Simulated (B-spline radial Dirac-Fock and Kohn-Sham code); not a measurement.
# K emission of Md⁴⁺

System: the Md⁴⁺ ion in the configuration [Rn] 5f11.

Input file task.json (cfg lists n, l and occupation; rrms is the nuclear radius in fm):

```json
{"items": [{
  "Z": 101,
  "q": 4,
  "cfg": [[1, 0, 2], [2, 0, 2], [2, 1, 6], [3, 0, 2], [3, 1, 6], [3, 2, 10], [4, 0, 2], [4, 1, 6], [4, 2, 10], [4, 3, 14], [5, 0, 2], [5, 1, 6], [5, 2, 10], [5, 3, 11], [6, 0, 2], [6, 1, 6]],
  "A": 258,
  "rrms": 5.8921,
  "do": ["binding", "quiet", "decay"],
  "holes": ["K", "L1", "L2", "L3", "M1", "M2", "M3", "M4", "M5", "N1", "N2", "N3", "N4", "N5", "N6", "N7"]
}]}
```

Command: `python xray_run.py task.json out`

Method: one-electron (LDA, Dirac) transition rates at Dirac-Fock energies. Computed with an atomic code on a B-spline grid.

```
 line  multipole  energy (eV)  rate (s⁻¹)  share (%)
 K-L1         M1     117123.9    4.74e+14      0.237
  Kα2         E1     118083.2    6.11e+16       30.5
  Kα1         E1     124165.6    9.31e+16       46.5
 K-M1         M1     138073.9    1.53e+14     0.0766
  Kβ3         E1     138511.5    1.08e+16       5.38
  Kβ1         E1     139957.9    2.17e+16       10.9
Kβ5''         E2     140628.9    4.67e+14      0.233
 Kβ5'         E2     140901.6    5.01e+14      0.250
 K-N1         M1     143490.5    4.64e+13     0.0232
Kβ2''         E1     143694.3    2.76e+15       1.38
 Kβ2'         E1     144092.0    5.90e+15       2.95
 K-N4         E2     144410.8    1.47e+14     0.0735
 K-N5         E2     144481.0    1.59e+14     0.0795
 K-O2         E1     145132.0    7.27e+14      0.364
 K-O3         E1     145234.2    1.55e+15      0.774
 K-O4         E2     145362.2    3.49e+13     0.0175
 K-O5         E2     145377.6    3.74e+13     0.0187
 K-P2         E1     145489.8    1.37e+14     0.0683
 K-P3         E1     145508.6    2.69e+14      0.135
```

The listed lines hold 100.0 % of the radiative rate. The radiative width is 132 eV in the length form and 135 eV in the velocity form; the two differ because the transition energies are not eigenvalue differences of the potential that gave the orbitals. Kα2/Kα1 is 0.656 and Kβ/Kα is 0.294.
